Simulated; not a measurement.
All-electron atom: Os I in [Xe] 4f14 5d6 6s2. Calculated with a radial shooting solver on a logarithmic mesh with Libxc functionals: scalar-relativistic Kohn-Sham, PBEsol, spin-unpolarised, spherical densities, point nucleus.

Normalised radial functions P(r) = r R(r), r in bohr:

| r | 4p | 5p |
|---|---|---|
| 0.000662 | 0.0025 | 0.0010 |
| 0.0009117 | 0.0043 | 0.0017 |
| 0.001256 | 0.0073 | 0.0029 |
| 0.001729 | 0.0124 | 0.0049 |
| 0.002381 | 0.0210 | 0.0083 |
| 0.003279 | 0.0356 | 0.0141 |
| 0.004552 | 0.0606 | 0.0239 |
| 0.006268 | 0.1006 | 0.0397 |
| 0.008633 | 0.1635 | 0.0646 |
| 0.01189 | 0.2574 | 0.1016 |
| 0.01637 | 0.3861 | 0.1523 |
| 0.02255 | 0.5380 | 0.2120 |
| 0.03105 | 0.6678 | 0.2624 |
| 0.04276 | 0.6800 | 0.2654 |
| 0.05888 | 0.4449 | 0.1695 |
| 0.08109 | -0.0984 | -0.0478 |
| 0.1126 | -0.7676 | -0.3076 |
| 0.155 | -0.9841 | -0.3694 |
| 0.2135 | -0.2930 | -0.0565 |
| 0.294 | 0.9704 | 0.4328 |
| 0.4049 | 1.7099 | 0.5277 |
| 0.5575 | 1.3783 | -0.0432 |
| 0.7678 | 0.6153 | -0.8007 |
| 1.057 | 0.1474 | -1.0804 |
| 1.456 | 0.0167 | -0.7906 |
| 2.005 | 0.0007 | -0.3546 |
| 2.762 | 0.0000 | -0.0959 |
| 3.834 | 0.0000 | -0.0133 |
| 5.279 | 0.0000 | -0.0009 |
| 7.27 | 0.0000 | 0.0000 |
| 10.01 | 0.0000 | 0.0000 |
| 13.79 | 0.0000 | 0.0000 |

4p: eigenvalue -471.27 eV, 2 radial nodes at r = 0.0773, 0.231 bohr, <r> = 0.460 bohr, 90 % of the charge inside 0.667 bohr. 5p: eigenvalue -50.862 eV, 3 radial nodes at r = 0.0764, 0.222, 0.548 bohr, <r> = 1.17 bohr, 90 % of the charge inside 1.70 bohr.

Run time: the run behind this needed 0.14 s on one thread (processor not recorded).
